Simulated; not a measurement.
Sc2+, 19 electrons, occupied as [Ar] 3d1 (the NIST ground configuration). Method: non-relativistic Kohn-Sham, SCAN, spin-polarised, spherical densities, point nucleus; open shells are filled with parallel spins first; meta-GGA in the generalised Kohn-Sham scheme; computed with a radial shooting solver on a logarithmic mesh with Libxc functionals.

Unscreened Slater integrals over Kohn-Sham orbitals (eV). They are taken over the spin-up orbitals.

integral,value
"F0(3d,3d)",16.186
"F2(3d,3d)",7.4576
"F4(3d,3d)",4.6338
"F0(3d,3p)",18.248
"F2(3d,3p)",8.5465
"G1(3d,3p)",10.678
"G3(3d,3p)",6.3977
"F0(3d,3s)",18.784
"G2(3d,3s)",8.0063
"F0(3d,2p)",22.819
"F2(3d,2p)",3.5377
"G1(3d,2p)",2.3297
"G3(3d,2p)",1.3144
"F0(3p,3p)",21.109
"F2(3p,3p)",10.636
"F0(3p,3s)",21.850
"G1(3p,3s)",14.564
"F0(3p,2p)",28.689
"F2(3p,2p)",5.3589
"G0(3p,2p)",2.0934
"G2(3p,2p)",2.1533
"F0(3s,3s)",22.677
"F0(3s,2p)",30.132
"G1(3s,2p)",2.3590
"F0(2p,2p)",80.765
"F2(2p,2p)",37.864

Derived for the open shells (J is the average intra-shell exchange parameter used in DFT+U). 3d: Racah B = F2/49 - 5 F4/441 = 0.09966 eV, C = 35 F4/441 = 0.3678 eV, C/B = 3.69, F4/F2 = 0.621, J = (F2 + F4)/14 = 0.8637 eV.

The calculation behind this needed 0.18 s on one thread (processor not recorded).
